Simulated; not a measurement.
Input:

Input:
```yaml
crystal:
  periodic: [false, false, false]
  atoms:
    - {symbol: Pb, position_ang: [0.01352944, 0.01239251, 1.06051567]}
    - {symbol: Cl, position_ang: [1.25747627, 1.44527977, -0.53909029]}
    - {symbol: Cl, position_ang: [-1.24978248, -1.44277379, -0.50335747]}
basis:
  gaussian:
    orbitals: def2-TZVP
hamiltonian:
  xc: b3lyp
  dispersion: d3bj
relax: {f_tol: 0.002, max_steps: 150}
```

**Question.** Predict the final energy.

**Answer.** -1113.52583 Eh (B3LYP-D3(BJ)/def2-TZVP). The basis has 124 functions.
